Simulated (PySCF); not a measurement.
Input of a run (PBE0-D3(BJ)/def2-SVP geometry optimisation, gas phase, def2 core potentials past Kr (PySCF 2.14.0)), started from GFN2-xTB:
```
{"job": {"xc": "PBE0", "basis": "def2-SVP", "d3": "d3bj", "grid": 1, "maxiter": 40, "shake": 0.03, "kind": "geom"}, "charge": 0, "multiplicity": 1}
Hf     0.045850    -0.069020    -1.292190
C     -1.209900    -0.106750     0.838810
C     -0.506370     1.102510     0.828340
C      1.027720     0.781120     0.817960
C      1.023530    -0.659280     0.793050
C     -0.288130    -1.158920     0.834270
H     -2.234110    -0.179200     0.994170
H     -0.803970     2.119030     0.986840
H      1.744850     1.483650     1.014750
H      1.939300    -1.212260     0.976810
H     -0.557450    -2.225780     1.003630
I      2.454330     0.000430    -2.580050
I     -1.327390     2.176350    -2.607010
I     -1.327690    -2.095700    -2.566150
```

Output (energies in Eh, forces in Eh/bohr):
```
step   0  E = -1134.54229959  max force = 0.139951
step   1  E = -1134.57098335  max force = 0.032751
step   2  E = -1134.57783997  max force = 0.045923
step   3  E = -1134.58331447  max force = 0.010067
step   4  E = -1134.58522828  max force = 0.004270
step   5  E = -1134.58554742  max force = 0.001867
step   6  E = -1134.58560980  max force = 0.001420
step   7  E = -1134.58562918  max force = 0.001426
step   8  E = -1134.58562345  max force = 0.000607
step   9  E = -1134.58561494  max force = 0.000427
step  10  E = -1134.58562124  max force = 0.000401
optimisation converged
```

**Question.** Summarise the run.

**Answer.** The energy falls by 27.2 kcal/mol over 11 energy and gradient evaluations, the largest force component goes from 0.1400 to 4.0e-04 Eh/bohr, and the atoms move by 0.133 Å rms after alignment. The bond that changes most is Hf1–I13 (ends: hafnium bonded to 5 C and 3 I; iodine bonded to Hf), which shortens by 0.218 Å. Bonds longer at the end by more than 0.005 Å: 11 of 18; shorter: 6. Among the angles that change most is Hf1–C4–H9, from 132.6° to 117.9°. Among the dihedrals that turn most is H9–C4–C5–C6, from 163° to -179°. The energy rose by more than 1e-6 Eh at steps 8 and 9. The first step brought 66 % of the lowering.

**Question.** What are the final bond lengths?

**Answer.** Hf1–C2 2.488 Å, Hf1–C3 2.499 Å, Hf1–C4 2.490 Å, Hf1–C5 2.491 Å, Hf1–C6 2.495 Å, Hf1–I12 2.723 Å, Hf1–I13 2.724 Å, Hf1–I14 2.723 Å, C2–C3 1.417 Å, C2–C6 1.418 Å, C2–H7 1.090 Å, C3–C4 1.415 Å, C3–H8 1.088 Å, C4–C5 1.420 Å, C4–H9 1.090 Å, C5–C6 1.415 Å, C5–H10 1.089 Å, C6–H11 1.089 Å. Numbering counts from 1 in the input's order; the species is HfCpI3, `[I][Hf+]1234([I])([I])<-[cH]5[cH]->1[cH]->2[cH-]->3[cH]->45`.

The run used 205 basis functions and 90 SCF cycles in all.

Whether it is a minimum is left open (no frequencies).

Timing: the PBE0-D3(BJ)/def2-SVP geometry optimisation behind this (14 atoms in its input) took 9.6 min of wall time on one thread of Arm Neoverse V1, with a peak memory of 1.3 GiB. The host was shared with other jobs.
